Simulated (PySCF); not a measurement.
PySCF 2.14 output of an unrestricted PBE calculation on a single atom or ion in ANO-RCC-VTZP (8s7p5d3f2g, 93 functions), with the spin-free X2C one-electron Hamiltonian (Gaussian nucleus):

```
SCF conv_tol = 1e-09
number electrons alpha = 43  beta = 39
    J. P. Perdew, K. Burke, and M. Ernzerhof.,  Phys. Rev. Lett. 77, 3865 (1996)
    J. P. Perdew, K. Burke, and M. Ernzerhof.,  Phys. Rev. Lett. 78, 1396 (1997)
    J. P. Perdew, K. Burke, and M. Ernzerhof.,  Phys. Rev. Lett. 77, 3865 (1996)
    J. P. Perdew, K. Burke, and M. Ernzerhof.,  Phys. Rev. Lett. 78, 1396 (1997)
cycle= 1 E= -22195.7379944307  delta_E= -0.0161  |g|= 0.123  |ddm|= 0.0988
cycle= 2 E= -22195.738391334  delta_E= -0.000397  |g|= 0.083  |ddm|= 0.0264
cycle= 3 E= -22195.7390387886  delta_E= -0.000647  |g|= 0.0104  |ddm|= 0.0169
cycle= 4 E= -22195.7390572084  delta_E= -1.84e-05  |g|= 9.51e-05  |ddm|= 0.00323
cycle= 5 E= -22195.7390572112  delta_E= -2.78e-09  |g|= 5.51e-06  |ddm|= 5.96e-05
cycle= 6 E= -22195.7390572112  delta_E=    0  |g|= 2.42e-07  |ddm|= 3.14e-06
converged SCF energy = -22195.7390572112  <S^2> = 6.0017418  2S+1 = 5.0006967
```

The run itself started from symmetry-adapted Hartree-Fock orbitals and held the occupation by maximum overlap, on a logarithmic radial grid, so the iterations belong to that start.

Q: Which element, charge and spin multiplicity is this?

A: Po²⁺ (polonium, charge +2), multiplicity 5; the state was [Xe] 4f14 5d10 6s1 6p3, high-spin 5S determinant (an excited configuration).

Spin-orbit coupling, which splits the p, d and f shells strongly at this Z, is absent. Spin-orbit coupling is strong in this species (close to jj coupling), so the high-spin LS determinant is a model state, not a physical level.
